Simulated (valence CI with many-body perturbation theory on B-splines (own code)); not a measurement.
# Ds XXVIII: electric-dipole lines

Calculated by valence CI with perturbative core correlation (CI+MBPT): five valence electrons over a frozen Dirac-Fock core [Xe] 4f14 5d10, radial functions for each j: 7 s, 7 p, 7 d, 7 f, 4 g, 2 h, with the one-electron correlation potential Σ1 (screened to all orders), the two-electron term Σ2, the three-electron term Σ3, Breit, model QED; selected single and double excitations, second order for the rest, scaled by the run's own slope (own B-spline code, finite nucleus).

No measured spectrum was set against this ion. As an estimate, large intervals hold to a few tenths of a per cent, small ones and those within an open d or f shell to about a per cent. Among the levels kept, up to 960 cm⁻¹ of a level comes from second order outside the variational space, and about a tenth of that is noise between levels of different J, which matters for small intervals. The start configuration was taken from a lighter ion of the sequence.

Lines 51 to 100 of 542 in falling wavelength, among levels below 23.744 eV, chosen from the strongest by gf and those to the six lowest levels. Wavelengths and rates use the calculated energies. Electric multipoles are in the length gauge, E1 and E2 with the static RPA response of the core. Weak lines are less certain than strong ones. Lines between different terms over intervals too small for the method are left out, as are lines whose strength nearly cancels. Where a level lies close to another of its J and parity, the split of strength between their lines is uncertain. The highest levels of a list are the least certain.

Levels are named by their leading jj configuration (3d3/2^4 stands for four electrons in 3d with j = 3/2), which in mixed levels can hold well under half, so a name can repeat and another be missing. Letters in brackets count levels of one name in rising energy.

```csv
λ vac (nm),Upper,Lower,A (s⁻¹),log gf,Branch %
396.1,(5f5/2^3 5f7/2^2) J=13/2 [d],(5f5/2^2 5f7/2^2 6s) J=11/2 [f],5.22e+03,-3.76,6.2
386.5,(5f5/2 5f7/2^2 6s^2) J=9/2 [c],(5f5/2^2 5f7/2^2 6s) J=7/2 [f],1.13e+03,-4.60,0.8
384.8,(5f5/2^2 5f7/2^2 6s) J=13/2 [h],(5f5/2^3 5f7/2^2) J=13/2 [b],5.75e+02,-4.75,0.9
384.6,(5f5/2^3 5f7/2^2) J=11/2 [c],(5f5/2^3 5f7/2 6s) J=9/2 [f],6.79e+02,-4.74,1.4
384.0,(5f5/2^2 5f7/2^2 6s) J=11/2 [j],(5f5/2^3 5f7/2^2) J=11/2 [b],2.02e+03,-4.27,0.8
382.1,(5f5/2^3 5f7/2^2) J=11/2 [e],(5f5/2^2 5f7/2^2 6s) J=9/2 [d],9.42e+02,-4.61,1.3
375.1,(5f5/2^2 5f7/2^2 6s) J=13/2 [g],(5f5/2^3 5f7/2^2) J=11/2 [b],2.66e+03,-4.11,4.1
372.7,(5f5/2^3 5f7/2 6s) J=9/2 [f],(5f5/2^2 5f7/2 6s^2) J=11/2 [b],1.13e+03,-4.63,1.2
371.7,(5f5/2^2 5f7/2^2 6s) J=17/2 [d],(5f5/2 5f7/2^2 6s^2) J=15/2,6.70e+02,-4.60,1.4
370.6,(5f5/2^3 5f7/2^2) J=15/2 [b],(5f5/2^2 5f7/2^2 6s) J=13/2 [b],5.40e+02,-4.75,1.8
368.4,(5f5/2^2 5f7/2^2 6s) J=9/2 [g],(5f5/2 5f7/2^2 6s^2) J=7/2,1.03e+03,-4.68,1.5
365.5,(5f5/2^3 5f7/2^2) J=15/2 [c],(5f5/2^2 5f7/2^2 6s) J=15/2 [c],1.33e+03,-4.37,5.3
364.6,(5f5/2^2 5f7/2^2 6s) J=9/2 [j],(5f5/2^3 5f7/2^2) J=11/2 [b],8.67e+02,-4.76,0.5
361.0,(5f5/2^3 5f7/2^2) J=7/2 [f],(5f5/2^2 5f7/2^2 6s) J=7/2 [d],1.22e+03,-4.72,1.2
356.0,(5f5/2^3 5f7/2^2) J=9/2 [d],(5f5/2^2 5f7/2^2 6s) J=7/2 [b],1.68e+03,-4.50,1.0
354.5,(5f5/2^3 5f7/2^2) J=7/2 [g],(5f5/2^2 5f7/2^2 6s) J=7/2 [e],1.75e+03,-4.58,0.4
354.0,(5f5/2 5f7/2^2 6s^2) J=17/2,(5f5/2^2 5f7/2^2 6s) J=17/2 [b],9.89e+02,-4.48,3.0
351.0,(5f5/2^4 5f7/2) J=11/2 [b],(5f5/2^3 5f7/2 6s) J=9/2 [d],1.01e+03,-4.65,6.6
347.2,(5f5/2^2 5f7/2^2 6s) J=7/2 [a],(5f5/2^2 5f7/2 6s^2) J=7/2 [b],1.60e+03,-4.64,6.6
345.5,(5f5/2^2 5f7/2^2 6s) J=11/2 [j],(5f5/2^3 5f7/2^2) J=9/2 [c],1.18e+03,-4.60,0.5
344.3,(5f5/2^4 5f7/2) J=5/2 [b],(5f5/2^3 5f7/2 6s) J=3/2 [c],6.49e+03,-4.16,9.6
343.8,(5f5/2^3 5f7/2^2) J=11/2 [f],(5f5/2^2 5f7/2^2 6s) J=13/2 [d],8.29e+02,-4.75,0.9
343.4,(5f5/2^2 5f7/2 6s^2) J=9/2 [b],(5f5/2^3 5f7/2 6s) J=11/2 [c],2.23e+03,-4.40,16.6
342.0,(5f5/2^3 5f7/2 6s) J=7/2 [e],(5f5/2^2 5f7/2 6s^2) J=5/2 [a],1.60e+03,-4.65,13.3
341.9,(5f5/2^5) J=5/2,(5f5/2^4 6s) J=7/2,2.42e+02,-5.60,92.3
339.4,(5f5/2 5f7/2^2 6s^2) J=9/2 [b],(5f5/2^2 5f7/2^2 6s) J=11/2 [c],2.06e+03,-4.45,2.5
338.5,(5f5/2^3 5f7/2^2) J=7/2 [g],(5f5/2^2 5f7/2^2 6s) J=5/2 [e],3.97e+03,-4.26,1.0
337.4,(5f5/2^3 5f7/2^2) J=7/2 [c],(5f5/2^3 5f7/2 6s) J=9/2 [f],1.27e+03,-4.76,1.3
337.1,(5f5/2^3 6s^2) J=5/2,(5f5/2^4 6s) J=3/2,6.19e+02,-5.20,78.9
336.6,(5f5/2 5f7/2^3 6s) J=15/2 [b],(5f5/2^3 5f7/2^2) J=17/2 [b],1.09e+03,-4.53,2.8
336.5,(5f5/2^3 5f7/2 6s) J=11/2 [d],(5f5/2^4 5f7/2) J=11/2 [a],9.52e+02,-4.71,1.3
335.9,(5f5/2^4 5f7/2) J=11/2 [b],(5f5/2^3 5f7/2 6s) J=9/2 [c],2.27e+03,-4.34,14.7
329.1,(5f5/2^3 5f7/2^2) J=11/2 [c],(5f5/2^2 5f7/2^2 6s) J=9/2 [b],1.43e+03,-4.55,2.9
328.7,(5f5/2^3 5f7/2 6s) J=5/2 [e],(5f5/2^2 5f7/2 6s^2) J=5/2 [a],1.90e+03,-4.73,7.2
322.5,(5f5/2 5f7/2^2 6s^2) J=17/2,(5f5/2^2 5f7/2^2 6s) J=19/2 [a],1.33e+03,-4.43,4.0
317.6,(5f5/2^4 5f7/2) J=9/2 [a],(5f5/2^3 5f7/2 6s) J=7/2 [a],1.43e+03,-4.67,27.4
315.7,(5f5/2^2 5f7/2^2 6s) J=9/2 [h],(5f5/2^3 5f7/2^2) J=11/2 [a],1.70e+03,-4.60,0.6
313.8,(5f5/2 5f7/2^2 6s^2) J=9/2 [c],(5f5/2^2 5f7/2^2 6s) J=9/2 [f],1.84e+03,-4.57,1.3
313.6,(5f5/2^3 5f7/2 6s) J=7/2 [a],(5f5/2^5) J=5/2,1.49e+02,-5.75,5.2
312.7,(5f5/2 5f7/2^3 6s) J=9/2,(5f5/2^3 5f7/2^2) J=11/2 [b],2.47e+03,-4.44,1.3
311.3,(5f5/2 5f7/2^3 6s) J=17/2,(5f5/2 5f7/2^2 6s^2) J=15/2,2.21e+03,-4.24,13.7
310.8,(5f5/2^3 5f7/2^2) J=13/2 [d],(5f5/2^2 5f7/2^2 6s) J=13/2 [d],3.43e+03,-4.16,4.1
309.4,(5f5/2^3 5f7/2^2) J=7/2 [g],(5f5/2^2 5f7/2^2 6s) J=9/2 [e],3.85e+03,-4.35,1.0
309.3,(5f5/2^3 5f7/2^2) J=11/2 [c],(5f5/2^2 5f7/2^2 6s) J=11/2 [c],2.57e+03,-4.35,5.2
309.1,(5f5/2^3 5f7/2^2) J=13/2 [d],(5f5/2^2 5f7/2^2 6s) J=15/2 [d],2.26e+03,-4.34,2.7
307.8,(5f5/2^2 5f7/2^2 6s) J=7/2 [j],(5f5/2^3 5f7/2^2) J=5/2 [b],1.97e+03,-4.65,2.2
307.8,(5f5/2^2 5f7/2 6s^2) J=5/2 [b],(5f5/2^3 5f7/2 6s) J=7/2 [b],7.30e+03,-4.21,20.7
307.6,(5f5/2^3 5f7/2^2) J=15/2 [c],(5f5/2^2 5f7/2^2 6s) J=17/2 [b],1.53e+03,-4.46,6.1
305.5,(5f5/2^4 5f7/2) J=13/2,(5f5/2^3 5f7/2 6s) J=15/2 [a],9.71e+02,-4.72,29.0
302.8,(5f5/2^2 5f7/2 6s^2) J=7/2 [a],(5f5/2^3 5f7/2 6s) J=9/2 [a],2.75e+03,-4.52,6.1
```

The run behind this took 23 min (wall time) on one thread of Intel Xeon at 2.3 GHz. The host was shared, so the time is rough.
